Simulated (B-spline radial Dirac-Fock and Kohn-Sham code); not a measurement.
Levels of muonic ¹³³Cs

Nucleus: ¹³³Cs, Gaussian distribution, rms radius 4.8041 fm (measured, Angeli and Marinova 2013).

Calculated with a radial B-spline solver, using the Dirac equation of a negative muon with reduced mass in the field of a spherical finite nucleus, with the Uehling potential to all orders; nuclear polarisation, deformation, hyperfine structure, self-energy, higher-order vacuum polarisation, relativistic recoil and electron screening are left out.

```
level  binding (keV)  point nucleus, no QED (keV)  vacuum polarisation (keV)  ⟨r⟩ (fm)
1s1/2           6098                         8876                     41.969       9.6
2s1/2           1830                         2243                      9.545      32.3
2p1/2           2196                         2243                     13.185      22.4
2p3/2           2134                         2148                     12.194      23.2
3s1/2          859.0                        986.0                      3.339      68.9
3p1/2          969.8                        986.0                      4.168      56.5
3p3/2          952.5                        957.7                      3.932      57.6
3d3/2          961.1                        957.7                      3.501      47.7
3d5/2          952.3                        949.0                      3.386      48.4
4d3/2          539.6                        538.3                      1.458      95.9
4d5/2          535.9                        534.6                      1.413      96.8
4f5/2          535.8                        534.6                      1.183      82.8
4f7/2          533.9                        532.8                      1.166      83.3
```

Question: By how much does the finite nuclear size lower the 1s binding energy?

Answer: By 2820 keV, 31.77 % of the point-nucleus value (point value plus vacuum polarisation less the binding energy). The 1s orbit has ⟨r⟩ = 9.6 fm.
